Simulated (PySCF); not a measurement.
Cl₃NbO, charge +1, doublet, geometry from GFN2-xTB (such geometries of metal compounds can be far from the true shape) (the multiplicity is a formal guess) (all electrons, no relativity), with bond 2-1 at 1.5 times its length.

Here is a job for PySCF.
```python
from pyscf import gto, scf

mol = gto.M(
    atom='''
Nb    0.22680834   -0.09827108   -0.11989191
O     2.31867609   -1.00463148   -1.22566264
Cl    0.69312507    0.90534570    1.78114653
Cl   -0.79196505    1.36656907   -1.40635576
Cl   -1.21117395   -1.70431448    0.31768849
''',
    basis='3-21g',
    charge=1,
    spin=1,
    verbose=4,
)

mf = scf.UHF(mol)
mf.kernel()
mo_i, mo_e, stable_i, stable_e = mf.stability(internal=True, external=True, return_status=True, nroots=6, tol=1e-6)
print('internally stable:', stable_i, ' externally stable:', stable_e)
if not stable_i:
    umf = mf.copy()
    umf.scf_summary = {}
    umf.kernel(umf.make_rdm1(mo_i, mf.mo_occ))
```

**Question.** Predict the nuclear repulsion energy from HF/3-21G in PySCF.

**Answer.** 756.0342 Eh

**Question.** Give the Mulliken (on the basis functions themselves) charges in atom order at the level HF/3-21G, for the first SCF solution (before the stability analysis).

**Answer.** Nb1 1.13, O2 -0.10, Cl3 -0.01, Cl4 -0.01, Cl5 -0.01

**Question.** Give the total energy of the first SCF solution at the level HF/3-21G.

**Answer.** -5181.6748 Eh

**Question.** Estimate the <S^2> of the first SCF solution at the level HF/3-21G.

**Answer.** 0.763

**Question.** What is the computed number of basis functions (HF/3-21G)?

**Answer.** 84

The energy, charges and <S^2> above belong to the first SCF solution, which isn't the lowest: the stability analysis finds it internally unstable, and following the instability leads to a lower UHF solution at -5181.726 Eh with <S^2> = 1.625, strongly spin-contaminated for a doublet.

**Question.** Roughly what does it cost on one core?

**Answer.** around 28 core-seconds (rough).
